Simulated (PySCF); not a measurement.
Results of a calculation; reference values are marked as such.
# SiGe2H8N

The system: SiGe2H8N, a small molecule (built as: Ge site whose three back bonds go to NHSiH3, GeH3, H); neutral, doublet. The structure, one conformer, was relaxed in the gas phase by PBE0-D3(BJ)/def2-SVP. No frequency run checks that it is a minimum.

SMILES: [SiH3][NH][GeH][GeH3]

```csv
atom,x (Å),y (Å),z (Å)
Ge1,0.702,-1.429,-0.060
N2,-1.016,-0.934,0.413
Si3,-1.963,0.386,-0.212
Ge4,2.097,0.572,-0.219
H5,1.165,-2.350,1.109
H6,-1.513,-1.637,0.957
H7,-1.003,1.402,-0.739
H8,-2.792,0.989,0.877
H9,-2.892,-0.001,-1.322
H10,3.569,0.119,-0.173
H11,1.852,1.298,-1.553
H12,1.832,1.558,0.938
```

EPR values by unrestricted B3LYP, IGLO-III on N Si, def2-TZVP-core on Ge, pcH-1 on H (-core: s and p functions uncontracted, three tight s functions added).

**Question.** Predict g and the largest hyperfine couplings. Where does the spin sit?

**Answer.** g = 2.0022, 2.0033, 2.0177. The spin sits on Ge1 (70 %, bonded to 1 Ge + 1 N + 1 H) by Mulliken populations.
| atom | isotope | isotropic (MHz) | dipolar, principal values (MHz) |
| --- | --- | --- | --- |
| Ge1 | 73Ge | -207.4 | -52.2, 25.9, 26.3 |
| H5 | 1H | 98.3 | -6.2, 1.5, 4.7 |
| H12 | 1H | 68.1 | -2.2, -0.1, 2.2 |
| Ge4 | 73Ge | -47.9 | -10.5, 4.6, 5.8 |
| N2 | 14N | 9.8 | -8.3, -8.1, 16.4 |
| H6 | 1H | -10.8 | -9.6, -2.6, 12.2 |

**Question.** How do the isotropic couplings move with BHandHLYP?

**Answer.** Ge1 -207.4 to -223.1 MHz, H5 98.3 to 96.1 MHz, H12 68.1 to 67.0 MHz, Ge4 -47.9 to -47.1 MHz.

Hyperfine couplings lack scalar relativity, which matters from Cu on.

Timing: two timed runs behind this (inputs of 12 atoms) took 3 min of wall time each, on one thread of Intel Xeon 6975P-C. The hosts were shared with other jobs, which can slow a run.
